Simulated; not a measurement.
Zr V, 36 electrons, occupied as [Ar] 3d10 4s1.75 4p6 4f0.25 (fractional occupations, a model configuration). All-electron calculation, Dirac Kohn-Sham, PBE, spin-unpolarised, spherical densities, finite nucleus; open shells fill j = l - 1/2 first; Fermi nuclear charge, rms radius 4.2694 fm. Program: a radial shooting solver on a logarithmic mesh with Libxc functionals.

Normalised radial functions P(r) = r R(r) (large component), r in bohr:

r	3d3/2
0.004557	0.0002
0.007019	0.0005
0.01081	0.0017
0.01665	0.0056
0.02545	0.0173
0.0392	0.0518
0.06038	0.1439
0.093	0.3555
0.1421	0.7338
0.2189	1.2215
0.3372	1.4988
0.5194	1.2401
0.7936	0.6326
1.222	0.1652
1.883	0.0164
2.9	0.0004
4.432	0.0000
6.827	0.0000
10.52	0.0000

3d3/2: eigenvalue -221.76 eV, 0 radial nodes, <r> = 0.450 bohr, 90 % of the charge inside 0.723 bohr.

Time and hardware: the run behind this took 0.12 s of wall time on one thread (processor not recorded).
